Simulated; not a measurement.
Basis-set extrapolation for CH$_{6}$BFSi, SMILES `CB(F)[SiH3]` (PBE0-D4/def2-TZVP geometry, frozen core). Multiplicity 1, RHF reference.

```tsv
	def2-TZVPP	def2-QZVPP
HF	-454.545741	-454.562164
MP2 correlation	-0.650519	-0.701441
CCSD(T) correlation	-0.719464	not run
```

Energies in hartree. Use E(X) = E(∞) + A·exp(−7.88·√X) for Hartree–Fock and E(X) = E(∞) + B·X^(−2.97) for correlation, with X = 3 and 4, and add CCSD(T) minus MP2 of the smaller set to the MP2 limit.

Question: What is the CCSD(T) energy at the basis-set limit?

Answer: HF limit: -454.562164 + (-0.016423) × 0.13774 = -454.56443. MP2 limit: -0.701441 + (-0.050922) × 0.74074 = -0.73916. Higher-order term: -0.719464 − (-0.650519) = -0.06895. Total: -455.37254 hartree, 67.4 kcal/mol below CCSD(T)/def2-TZVPP.

Wall times of runs on this molecule (10 atoms): PBE0-D4/def2-TZVPP single point, 3.4 s; CCSD(T)/def2-TZVPP single point, 2.4 min. They ran on 2 threads (processor not recorded). The program was a development build.
